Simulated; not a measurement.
Bi9+, configuration [Xe] 4f14 5d6. Calculated with a radial shooting solver on a logarithmic mesh with Libxc functionals: Dirac Kohn-Sham, PBE, spin-unpolarised, spherical densities, finite nucleus; open shells fill j = l - 1/2 first; Fermi nuclear charge, rms radius 5.5211 fm.

Unscreened Slater integrals over Kohn-Sham orbitals (cm^-1). Large and small components are both included. Empty in this configuration: 6s1/2.

integral,value
"F0(5d5/2,5d5/2)",178680
"F2(5d5/2,5d5/2)",95770
"F4(5d5/2,5d5/2)",65234
"F0(5d5/2,5d3/2)",180720
"F2(5d5/2,5d3/2)",96752
"G2(5d5/2,5d3/2)",96581
"G4(5d5/2,5d3/2)",65787
"F0(5d5/2,5p3/2)",192030
"F2(5d5/2,5p3/2)",101040
"G1(5d5/2,5p3/2)",125810
"G3(5d5/2,5p3/2)",79402
"F0(5d5/2,5p1/2)",197890
"G3(5d5/2,5p1/2)",74044
"F0(5d5/2,6s1/2)",136300
"G2(5d5/2,6s1/2)",27623
"F0(5d3/2,5d3/2)",182860
"F2(5d3/2,5d3/2)",97912
"F0(5d3/2,5p3/2)",194740
"F2(5d3/2,5p3/2)",103160
"G1(5d3/2,5p3/2)",129760
"G3(5d3/2,5p3/2)",81910
"F0(5d3/2,5p1/2)",200970
"G1(5d3/2,5p1/2)",123110
"F0(5d3/2,6s1/2)",137030
"G2(5d3/2,6s1/2)",25727
"F0(5p3/2,5p3/2)",209940
"F2(5p3/2,5p3/2)",113970
"F0(5p3/2,5p1/2)",218330
"G2(5p3/2,5p1/2)",114620
"F0(5p3/2,6s1/2)",141010
"G1(5p3/2,6s1/2)",14859
"F0(5p1/2,5p1/2)",228360
"F0(5p1/2,6s1/2)",143140
"G1(5p1/2,6s1/2)",12499
"F0(6s1/2,6s1/2)",118620

Time and hardware: the run behind this took 0.18 s (wall time) on one thread (processor not recorded).
